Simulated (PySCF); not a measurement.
Intended: ClO, doublet, at a GFN2-xTB geometry, HF/pcseg-1 in PySCF.

Here is a job for PySCF.
```python
from pyscf import gto, scf

mol = gto.Mole()
mol.atom = '''
Cl   -0.00000000   -0.00000000   -0.49281646
O     0.00000000    0.00000000
'''
mol.basis = 'pcseg-1'
mol.spin = 1
mol.verbose = 4
mol.build()

mf = scf.UHF(mol)
mf.kernel()
```

Output, abridged:

```
Traceback (most recent call last):
  File "input.py", line 11, in <module>
  File "site-packages/pyscf/gto/mole.py", line 2558, in build
  File "site-packages/pyscf/gto/mole.py", line 394, in format_atom
  File "site-packages/pyscf/gto/mole.py", line 394, in <listcomp>
  File "site-packages/pyscf/gto/mole.py", line 372, in str2atm
ValueError: Coordinates error in O     0.00000000    0.00000000
```

Task: Why isn't this the intended calculation, and what should change?

Result: The z coordinate of atom 2 was lost. The program stops before any SCF cycle: `ValueError: Coordinates error in O     0.00000000    0.00000000`. Mend: give three coordinates.
```diff
-O     0.00000000    0.00000000
+    O     0.00000000    0.00000000    1.04723499
 '''
```
The mended run converges to -534.18838 Eh.
